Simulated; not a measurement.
The numbers below are computed, except where a source is named.
Ge I, configuration [Ar] 3d10 4s2 4p2 (the NIST ground configuration). Code: a radial shooting solver on a logarithmic mesh with Libxc functionals. Model: Dirac Kohn-Sham, PBE, spin-unpolarised, spherical densities, finite nucleus; open shells fill j = l - 1/2 first; Fermi nuclear charge, rms radius 4.0742 fm.

Radial electron density D(r) = 4 pi r^2 rho(r):

| r (bohr) | D(r) (e/bohr) |
|---|---|
| 0.001564 | 0.7512 |
| 0.00207 | 1.254 |
| 0.002738 | 2.070 |
| 0.003623 | 3.372 |
| 0.004794 | 5.393 |
| 0.006293 | 8.316 |
| 0.008326 | 12.59 |
| 0.01102 | 18.28 |
| 0.01458 | 25.13 |
| 0.01929 | 32.18 |
| 0.02552 | 37.64 |
| 0.03376 | 39.47 |
| 0.04467 | 37.00 |
| 0.05911 | 32.85 |
| 0.07758 | 32.34 |
| 0.1027 | 38.29 |
| 0.1358 | 45.20 |
| 0.1797 | 42.72 |
| 0.2378 | 30.66 |
| 0.3146 | 22.83 |
| 0.4163 | 26.10 |
| 0.5508 | 28.47 |
| 0.7288 | 21.01 |
| 0.9566 | 10.85 |
| 1.266 | 4.757 |
| 1.675 | 2.735 |
| 2.216 | 1.892 |
| 2.932 | 1.077 |
| 3.879 | 0.4391 |
| 5.133 | 0.1254 |
| 6.791 | 0.02350 |
| 8.985 | 0.002392 |

D(r) has 3 maxima, at r = 0.0330, 0.148, 0.517 bohr, and minima at 0.0699, 0.325 bohr, inside which lie 2.11, 10.94 electrons.

Run time: the calculation behind this took 0.14 s of wall time on one thread (processor not recorded).
